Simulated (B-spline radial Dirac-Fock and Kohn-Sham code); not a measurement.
Electron momentum distribution of Ds⁶⁵⁺: Compton profiles

System: Ds⁶⁵⁺, [Kr] 4d9 (predicted ground configuration).

Calculated with a radial atomic solver, using the impulse approximation on configuration-average Dirac-Fock orbitals. pz is in atomic units of momentum; subshell profiles are per electron, for a selection of subshells; open shells are spread over both j values by their weights.

| pz | J total | J 2s1/2 | J 3d5/2 | J 4d3/2 | J 4d5/2 |
| --- | --- | --- | --- | --- | --- |
| 0 | 1.394 | 0.0199 | 0.0199 | 0.0391 | 0.0403 |
| 0.8 | 1.390 | 0.0199 | 0.0199 | 0.0391 | 0.0403 |
| 1 | 1.388 | 0.0199 | 0.0199 | 0.0391 | 0.0403 |
| 1.2 | 1.385 | 0.0198 | 0.0199 | 0.0391 | 0.0403 |
| 1.4 | 1.382 | 0.0198 | 0.0199 | 0.0391 | 0.0403 |
| 1.6 | 1.378 | 0.0198 | 0.0199 | 0.0391 | 0.0403 |
| 1.8 | 1.374 | 0.0198 | 0.0199 | 0.0391 | 0.0403 |
| 2 | 1.369 | 0.0197 | 0.0199 | 0.0391 | 0.0403 |
| 2.5 | 1.354 | 0.0197 | 0.0199 | 0.0391 | 0.0403 |
| 3 | 1.336 | 0.0196 | 0.0199 | 0.0391 | 0.0402 |
| 4 | 1.289 | 0.0194 | 0.0199 | 0.0388 | 0.0400 |
| 5 | 1.227 | 0.0191 | 0.0199 | 0.0383 | 0.0393 |
| 7 | 1.065 | 0.0183 | 0.0198 | 0.0350 | 0.0355 |
| 10 | 0.7942 | 0.0168 | 0.0194 | 0.0243 | 0.0237 |
| 15 | 0.4807 | 0.0137 | 0.0171 | 0.00711 | 0.00639 |
| 20 | 0.3271 | 0.0103 | 0.0129 | 0.00254 | 0.00262 |
| 30 | 0.1634 | 0.00490 | 0.00522 | 0.00202 | 0.00202 |
| 40 | 0.08584 | 0.00197 | 0.00171 | 0.000926 | 0.000819 |
| 60 | 0.02987 | 0.000497 | 0.000183 | 0.000127 | 9.27e-05 |
| 100 | 0.007780 | 0.000400 | 4.84e-06 | 4.51e-06 | 2.38e-06 |

J(0) = 1.394. The 4d5/2 subshell gives the largest part, 16 %.

Mean momentum ⟨p⟩ by subshell (a.u.): 1s1/2 167, 2s1/2 58.9, 2p1/2 75.1, 2p3/2 51.2, 3s1/2 28.0, 3p1/2 33.2, 3p3/2 26.2, 3d3/2 31.3, 3d5/2 29.6, 4s1/2 16.3, 4p1/2 18.4, 4p3/2 15.8, 4d3/2 17.9, 4d5/2 17.2.
